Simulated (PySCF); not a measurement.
## Magnetic susceptibility: `C1C(c2sncn2)C1`, C$_{5}$H$_{6}$N$_{2}$S

Molfile (atoms numbered from 1):
```
C5H6N2S
     RDKit          3D

 14 15  0  0  0  0  0  0  0  0999 V2000
    2.7950    0.2684    0.7286 C   0  0  0  0  0  0  0  0  0  0  0  0
    2.8252   -0.2814   -0.4506 N   0  0  0  0  0  0  0  0  0  0  0  0
    1.3016   -0.5598   -0.9623 S   0  0  0  0  0  0  0  0  0  0  0  0
    0.6498    0.1165    0.5205 C   0  0  0  0  0  0  0  0  0  0  0  0
   -0.7693    0.2154    0.8084 C   0  0  0  0  0  0  0  0  0  0  0  0
   -1.7410    0.4887   -0.3148 C   0  0  0  0  0  0  0  0  0  0  0  0
   -1.7065   -0.8598    0.3124 C   0  0  0  0  0  0  0  0  0  0  0  0
    1.6054    0.5069    1.3048 N   0  0  0  0  0  0  0  0  0  0  0  0
    3.7068    0.5292    1.2344 H   0  0  0  0  0  0  0  0  0  0  0  0
   -0.9676    0.6609    1.7746 H   0  0  0  0  0  0  0  0  0  0  0  0
   -2.5756    1.1386   -0.1034 H   0  0  0  0  0  0  0  0  0  0  0  0
   -1.3332    0.6029   -1.3079 H   0  0  0  0  0  0  0  0  0  0  0  0
   -1.2743   -1.6748   -0.2484 H   0  0  0  0  0  0  0  0  0  0  0  0
   -2.5169   -1.1522    0.9617 H   0  0  0  0  0  0  0  0  0  0  0  0
  1  2  2  0
  2  3  1  0
  3  4  1  0
  4  5  1  0
  5  6  1  0
  6  7  1  0
  4  8  2  0
  8  1  1  0
  7  5  1  0
  1  9  1  0
  5 10  1  0
  6 11  1  0
  6 12  1  0
  7 13  1  0
  7 14  1  0
M  END
```

Level of theory: PySCF 2.14.0, GIAO wB97X-D/pcSseg-1 magnetisability, rotational g tensor and spin-rotation constants, non-relativistic, gas phase. Geometry: GFN2-xTB.

(1) What are the magnetisability and the molar susceptibility?

(2) Split it along the inertial axes a, b, c into diamagnetic and paramagnetic parts about the centre of mass, with the quadrupole moment.

(3) And the rotational g tensor?

## Answers

(1) Isotropic -1327 × 10⁻³⁰ J/T², or -79.9 × 10⁻⁶ cm³/mol; principal values -1776, -1233, -970 × 10⁻³⁰ J/T², anisotropy 712 × 10⁻³⁰ J/T² (root of half the summed squared differences of the principal values). The susceptibility is in cgs units.

(2) 
```
axis  χ (10⁻⁶ cm³/mol)  diamagnetic (10⁻⁶ cm³/mol)  paramagnetic (10⁻⁶ cm³/mol)  summed x² of all electrons (Å²)  quadrupole Θ (D Å)
   a             -69.3                      -373.2                        303.9                            204.7               +4.34
   b             -63.4                      -971.6                        908.2                             63.6               -3.56
   c            -107.0                     -1138.5                       1031.5                             24.3               -0.78
```
Anisotropies 2χaa − χbb − χcc = +31.7 and 2χbb − χaa − χcc = +49.5 × 10⁻⁶ cm³/mol. Θ is traceless in Buckingham's convention.

(3) 
```csv
axis,rotational constant (GHz),g,nuclear part,electronic part
a,4.3535,-0.0581,0.5634,-0.6215
b,1.3762,-0.0192,0.5680,-0.5872
c,1.1383,+0.0066,0.5582,-0.5516
```
Asymmetric top; isotopes 12C, 1H, 14N, 32S; no vibrational averaging.

Run time: the PySCF run behind this (14 atoms in its input) needed 34 s (wall time) on one thread of Arm Neoverse V1, with a peak memory of 0.96 GiB. The host was shared, so the time is rough.
